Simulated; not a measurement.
CH3Se2, charge -1, singlet, at a GFN2-xTB geometry (a state made from the parent by changing its charge) (a gas-phase anion, which may not be bound at this level). Base run: R2SCAN/def2-SVP run with an electronic-structure code.

Input for the program:
Input:
```yaml
crystal:
  periodic: [false, false, false]
  atoms:
    - {symbol: C, position_ang: [-2.10139081, -0.41470336, 0.07274637]}
    - {symbol: Se, position_ang: [-0.57385722, 0.81486359, -0.08153348]}
    - {symbol: Se, position_ang: [1.15377008, -0.68584014, 0.05986510]}
    - {symbol: H, position_ang: [-2.03402673, -0.93766532, 1.02503713]}
    - {symbol: H, position_ang: [-3.01751918, 0.17020105, 0.02080586]}
    - {symbol: H, position_ang: [-2.05714656, -1.13111290, -0.74559625]}
basis:
  gaussian:
    orbitals: def2-SVP
hamiltonian:
  xc: r2scan
total_charge: -1
```

Variants of this job, named by their change:

```
change                                                            ΔE vs base (kcal/mol)
----------------------------------------------------------------  ---------------------
base                                                                              0.000
final_grid = 10, 20, 41                                                           0.007
point_charge = charge:0.5 position_ang:0.609, -5.2832, 1.8206                    -31.14
forces = on                                                                       0.000
fitting.mean_field = cc-pVTZ-JKFIT                                           (withheld)
fitting.mean_field = def2-universal-JKFIT                                    (withheld)
lower_state_search = light                                                        0.000
accuracy = high                                                                  -0.001
nuclear_model = gaussian                                                          14.14
point_charge = charge:-1.0 position_ang:-4.1478, -4.4876, 2.7325                  46.19
lower_state_search = full                                                         0.000
```

What belongs in the gaps?


- fitting.mean_field = cc-pVTZ-JKFIT, ΔE vs base (kcal/mol): -0.111
- fitting.mean_field = def2-universal-JKFIT, ΔE vs base (kcal/mol): -0.048

A gas-phase anion may not be bound at this level; its values then depend on the basis.
